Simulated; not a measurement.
`C[SiH2][SiH2][SiH2]F` + `C=N` → `C=N[SiH2]C` + `F[SiH2][SiH3]`  (cleavage of the Si–Si bond)

Computed with an electronic-structure code on PBE0-D4/def2-TZVP structures; ΔE is electronic, products minus reactants. CCSD(T)/CBS is the MP2 limit (def2-TZVPP, def2-QZVPP) plus CCSD(T) − MP2 in def2-TZVPP, frozen cores. This one scheme is used for every species. DFT in def2-TZVPP. B3LYP here is the variant with VWN-RPA as its local correlation; programs differ in this. One conformer a species, not always the lowest.

`C[SiH2][SiH2][SiH2]F`:

Cartesian coordinates in Å:
```
C 1.467 -1.595 -0.095
Si -0.353 -1.475 0.334
Si -0.898 0.716 0.960
Si -0.473 2.145 -0.844
F 0.979 1.788 -1.446
H 1.720 -2.606 -0.422
H 2.085 -1.353 0.773
H 1.719 -0.897 -0.896
H -0.702 -2.412 1.439
H -1.195 -1.832 -0.843
H -0.088 1.147 2.135
H -2.341 0.848 1.313
H -1.465 1.939 -1.933
H -0.456 3.585 -0.476
```

`C=N`:

Z-matrix (Å, degrees):
```
C
N 1 1.261
H 1 1.096 2 124.9
H 1 1.092 2 118.8 3 -180.0
H 2 1.021 1 111.0 3 -0.0
```

`C=N[SiH2]C`:

Cartesian coordinates in Å:
```
C 1.580 -0.108 -1.538
N 0.438 0.287 -1.194
Si -0.031 0.593 0.461
C -1.503 -0.469 0.874
H 1.810 -0.288 -2.595
H 2.408 -0.297 -0.835
H 1.102 0.312 1.399
H -0.380 2.035 0.552
H -2.322 -0.274 0.178
H -1.855 -0.263 1.887
H -1.246 -1.529 0.811
```

`F[SiH2][SiH3]`:

```xyz
8

F    -1.722   -0.733   -1.281
Si   -0.213   -0.204   -1.120
Si    0.244    0.217    1.139
H     0.692   -1.248   -1.668
H    -0.077    1.030   -1.937
H    -0.668    1.262    1.674
H     1.648    0.699    1.247
H     0.095   -1.023    1.946
```

CCSD(T)/CBS gives -30.2 kJ/mol.

Q: Another level gave -27.1 kJ/mol. Which?
A. HF/def2-TZVPP
B. PBE0-D4/def2-TZVPP
C. r2SCAN-D4/def2-TZVPP
D. B3LYP-D4/def2-TZVPP

A: C. r2SCAN-D4 -27.1, B3LYP-D4 -31.4, PBE0-D4 -18.0, HF/def2-TZVPP -52.6 kJ/mol.

Largest T1 diagnostic among the species: 0.012.

In def2-TZVPP, CCSD(T) changes the Hartree–Fock value by +22.9 kJ/mol (the triples alone add +2.7 kJ/mol) and MP2 changes it by +15.0 kJ/mol. The D4 term adds +5.7 kJ/mol with B3LYP and +3.7 kJ/mol with PBE0; it sums over pairs of atoms, weighted by their polarisabilities, and B3LYP, whose exchange is more repulsive, gets the larger term. From PBE to PBE0 (25 % exact exchange), in def2-TZVPP and without D4, ΔE moves by −3.8 kJ/mol.

CCSD(T)/CBS has its own doubt, a few kJ/mol and more with outer-core shells, so smaller differences from it don't rank the levels.

Wall times of runs on species here (5 to 14 atoms): PBE0-D4/def2-TZVPP single point (4 runs), 0.8 to 2.5 s each on 2 to 4 threads, plus one NVIDIA H100 GPU for one of the runs; r2SCAN-D4/def2-TZVPP single point (4 runs), 2.2 to 4.1 s each on 2 to 4 threads, plus one NVIDIA H100 GPU for one of the runs; PBE0-D4/def2-TZVP relaxation (4 runs), 8.5 to 36 s each on 2 to 4 threads, plus one NVIDIA H100 GPU for one of the runs; PBE0-D4/def2-TZVP vibrational analysis (3 runs), 11 s to 2 min each on 2 to 4 threads. The processor was AMD EPYC 7R13 (where recorded). Some hosts and some GPUs were shared, and the program was a development build.
